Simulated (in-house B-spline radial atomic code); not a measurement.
Ionisation energies along the 15-electron series, configuration [Ne] 3s2 3p3, as differences of self-consistent energies. NIST's values go from ground level to ground level; the uncertainty of those that are theory runs from under 0.1 % in few-electron ions to several per cent in heavy many-electron ones. Computed with an all-electron radial atomic-structure program (B-spline basis): non-relativistic Hartree-Fock, average of the configuration, point nuclei.

For ions that NIST doesn't list, the configuration is carried over from the isoelectronic series.

This level leaves out relativity, spin-orbit splitting included, which matters for heavy ions.

| ion | configuration after | ionisation energy (eV) | IE/(q+1)² (eV) | -ε less Coulomb ΔSCF (eV) |
| --- | --- | --- | --- | --- |
| Rg96+ | [Ne] 3s2 3p2 | 15145.5 | 1.6097 | 0.62646 |
| Cn97+ | [Ne] 3s2 3p2 | 15449.9 | 1.6087 | 0.62662 |
| Fl99+ | [Ne] 3s2 3p2 | 16067.9 | 1.6068 | 0.62695 |
| Mc100+ | [Ne] 3s2 3p2 | 16381.4 | 1.6059 | 0.6271 |
| Lv101+ | [Ne] 3s2 3p2 | ? | ? | ? |
| Ts102+ | [Ne] 3s2 3p2 | ? | ? | ? |
| Og103+ | [Ne] 3s2 3p2 | 17340.0 | 1.6032 | 0.62756 |

Question: Fill in the row of Lv101+.

Answer: ionisation energy (eV): 16697.9; IE/(q+1)² (eV): 1.605; -ε less Coulomb ΔSCF (eV): 0.62726.

Question: Fill in the row of Ts102+.

Answer: ionisation energy (eV): 17017.4; IE/(q+1)² (eV): 1.6041; -ε less Coulomb ΔSCF (eV): 0.62741.

Time and hardware: 14 timed runs behind this took 0.02 to 0.04 s of wall time each (median 0.03 s), on one thread (processor not recorded).
